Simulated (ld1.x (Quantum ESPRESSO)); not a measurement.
## Transferability test, PAW potential for protactinium

| Quantity | Value |
| --- | --- |
| Element | Pa |
| Generator | ld1.x (Quantum ESPRESSO) 7.5 |
| Type | PAW |
| Functional | revPBE |
| Relativity | scalar-relativistic |
| Frozen core | [Xe] 4f14 5d10 |
| Valence charge | 13 |
| Reference configuration | 5f2 6s2 6p6 6d1 7s0 7p0 (charge +2) |
| Partial waves | 6s (bound): rcut 2.05, rcutus 2.70 bohr; 7s (bound, empty): rcut 2.05, rcutus 2.70 bohr; 6p (bound): rcut 2.35, rcutus 2.75 bohr; 7p (bound, empty): rcut 2.35, rcutus 2.75 bohr; 6d (bound): rcut 3.10, rcutus 4.10 bohr; 6d channel at 0.6 Ry: rcut 3.10, rcutus 4.10 bohr; 5f (bound): rcut 1.90, rcutus 2.05 bohr; 5f channel at 1.1 Ry: rcut 1.90, rcutus 2.05 bohr |
| Local potential | all-electron potential smoothed inside 1.60 bohr (lloc = -1) |
| Core correction | Bessel-smoothed model core, default radius (core density twice the valence density) |
| Augmentation charge | GAUSS, radius 2.05 bohr |

Energies are relative to the spin-unpolarised reference configuration 5f2 6s2 6p6 6d1 7s0 7p0; without spin polarisation the order of configurations can differ from experiment. Not all tests gave a result: test run stopped at test 5 of 7 (negative rho).

Its overlap operator is not positive definite in a basis up to 400 Ry (lowest eigenvalue p -0.07), so the file is unfit for use: the generalised eigenproblem breaks down once the basis is large enough, and its test numbers describe a broken file.

```
  valence configuration  charge  ΔE all-electron (eV)  error AE − PS (meV)
5f2 6s2 6p6 6d1 7s2 7p0       0               -18.206                 +4.0
5f2 6s2 6p6 6d1 7s1 7p0      +1               -11.693                 +5.3
5f2 6s2 6p6 6d0 7s0 7p0      +3                17.804                  -29
5f2 6s2 6p5 6d1 7s2 7p0      +1                 8.431                  -52
```

Note: ghost state, extra bound levels that the all-electron valence spectrum of the same l lacks: s at -82.4 eV (p not tested). A true bound ghost makes a file unfit for plane-wave use.

The calculation behind this took 2.4 s of wall time on one thread (processor not recorded).
